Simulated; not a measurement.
```yaml
crystal:
  periodic: [false, false, false]
  atoms:
    - {symbol: C, position_ang: [-1.316661, 2.756132, 0.405956]}
    - {symbol: N, position_ang: [-1.464654, 1.303246, 0.297241]}
    - {symbol: Ti, position_ang: [-0.058082, -0.007074, 0.075673]}
    - {symbol: N, position_ang: [0.381195, -0.212358, -1.832941]}
    - {symbol: C, position_ang: [-0.361236, -0.089937, -3.077670]}
    - {symbol: N, position_ang: [1.486259, 0.407155, 1.075775]}
    - {symbol: C, position_ang: [1.948378, 0.219645, 2.193277]}
    - {symbol: N, position_ang: [-0.808348, -1.485632, 0.918071]}
    - {symbol: C, position_ang: [-0.520816, -3.019230, 0.629123]}
    - {symbol: H, position_ang: [-2.028811, 2.886662, 1.188821]}
    - {symbol: H, position_ang: [-1.546850, 3.530233, -0.676399]}
    - {symbol: H, position_ang: [-0.230256, 3.088353, 0.544354]}
    - {symbol: H, position_ang: [-2.342256, 0.882476, -0.048136]}
    - {symbol: H, position_ang: [1.168208, -0.830976, -2.056316]}
    - {symbol: H, position_ang: [0.424033, 0.443250, -3.758645]}
    - {symbol: H, position_ang: [-1.006135, 0.424859, -3.087930]}
    - {symbol: H, position_ang: [-0.421131, -1.071126, -3.528369]}
    - {symbol: H, position_ang: [2.248655, 1.081139, 0.337077]}
    - {symbol: H, position_ang: [2.222934, 1.112110, 2.731678]}
    - {symbol: H, position_ang: [1.490687, -0.354067, 2.806558]}
    - {symbol: H, position_ang: [3.164309, -0.039668, 2.370269]}
    - {symbol: H, position_ang: [-1.320452, -1.497821, 1.709528]}
    - {symbol: H, position_ang: [-0.130861, -3.041140, -0.402736]}
    - {symbol: H, position_ang: [-0.137407, -3.616493, 1.217043]}
    - {symbol: H, position_ang: [-1.475528, -3.439089, 0.356949]}
basis:
  gaussian: {orbitals: STO-3G}
hamiltonian: {xc: {name: PBE0-DH}}
relax: {f_tol: 0.001, max_steps: 1}
```

```sh
$ dft run in.yaml --threads 4 --pin off --events-out ev --progress --plain --max-ram 46080MiB --backend cpu
```

Shortened log:

```
Functional definition: PBE0-DH
1131 factors; integrals over basis functions are off by at most 3.1e-5 eV
mean field evaluation 1: about -33084.6419 eV, gradient 3.5e1 eV
mean field evaluation 2: about -33084.6915 eV, gradient 3.5e1 eV
mean field evaluation 4: about -33088.2237 eV, gradient 4.2e0 eV
mean field evaluation 8: about -33088.2805 eV, gradient 5.4e-2 eV
mean field evaluation 16: about -33088.2805 eV, gradient 4.9e-6 eV
mean field -33088.28051960 eV, -1215.9718810533 hartree, gradient 4.9e-6 eV, S^2 0.000000; 0 other end points of the search recorded, 0 dependent functions left out
13 core orbitals not correlated: weight in the atoms' cores, before any rotation towards them, 1.000 or more for the frozen orbitals, at most 0.000 for the correlated occupied ones
reference -33088.28053998 eV, -1215.9718818022 hartree; 32, 32 occupied and 29, 29 virtual orbitals, 1131 factors
second order -19.42573805 eV of doubles, -0.00000000 eV of singles
relax step   1: F+E_penalty+E_count = -33090.70873686 eV  Δ(F+E_penalty+E_count) = +0.000e0 eV  max|allowed force component| = 2.351e1 eV/Å  Δτ_max = 0.0000 Å  (37 SCF iters, accepted)
Error: geometry relaxation did not converge after 1 steps: max|allowed force component| = 2.35e1 eV/Å (threshold 1.0e-3). Raise `relax.max_steps` over both its present limit and 1, loosen `relax.f_tol`, or start from a geometry closer to equilibrium. Where this run's directory can be resumed (`checkpoint.write`), a resume goes on for up to `relax.max_steps` more
```

Task: Something in this input is off. What?

Result: The relaxation is allowed too few steps for its threshold. The calculation stopped without meeting its thresholds.

The run that failed lasted 6 s of wall time on 4 threads of AMD EPYC 7R13. The host was shared with other jobs. The program was a development build.
